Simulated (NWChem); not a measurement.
```json
[
 {"": "A", "SMILES": "C#C[C@H](F)[SiH2]F", "formula": "C3H4F2Si", "geometry optimised at": "PBE0/def2-SVP"},
 {"": "B", "SMILES": "C1C(F)(C1)[SiH3]", "formula": "C3H7FSi", "geometry optimised at": "PBE0/def2-SVP"},
 {"": "C", "SMILES": "Clc1ccoc1", "formula": "C4H3ClO", "geometry optimised at": "PBE0/def2-SVP"},
 {"": "D", "SMILES": "Sc1ccccc1", "formula": "C6H6S", "geometry optimised at": "B3LYP/6-31G* (spherical d)"}
]
```

Question: Rank by solvation free energy in water, lowest first, as NWChem gives it at M05-2X/def2-SVP with SMD on gas-phase geometries. Flexible species stand in one conformer each, which need not be the lowest.

Answer: D (-3.1 kcal/mol), A (-1.5 kcal/mol), C (-0.3 kcal/mol), B (0.7 kcal/mol)
